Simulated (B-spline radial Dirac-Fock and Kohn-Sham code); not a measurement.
## Cf⁶⁹⁺: scattering cross sections and density moments

System: Cf⁶⁹⁺ in the configuration [Ar] 3d10 4s1.

These are calculated numbers from a radial B-spline solver; the model is relativistic Hartree-Fock (Dirac-Fock) wave functions, averaged over the configuration.

```
Sum of ⟨r⟩                          : 2.979 bohr
Sum of ⟨r²⟩                         : 0.4432 bohr²
Sum of ⟨1/r⟩                        : 710.92 per bohr
Langevin diamagnetic susceptibility : -0.351 × 10⁻⁶ cm³/mol
Lamb shielding (α²/3)Σ⟨1/r⟩         : 12620 ppm
```

Coherent scattering is the Thomson cross section weighted by f₀², without anomalous dispersion; incoherent scattering is Klein-Nishina weighted by S. The Lamb formula is the non-relativistic shielding expression. Electron correlation is left out. A dash stands where the photon energy is too low for the impulse approximation behind that column.

```
hν (keV)  coherent (b)  incoherent (b)  incoherent per electron (b)
       5         549.4               –                            –
  8.0478         534.0               –                            –
      10         521.1               –                            –
 17.4793         456.1               –                            –
      30         333.7           3.291                        0.113
     100         74.68           8.216                        0.283
     200         24.53           9.073                        0.313
    1000         1.332           5.892                        0.203
```

Incoherent scattering overtakes coherent scattering between 200 and 1000 keV.
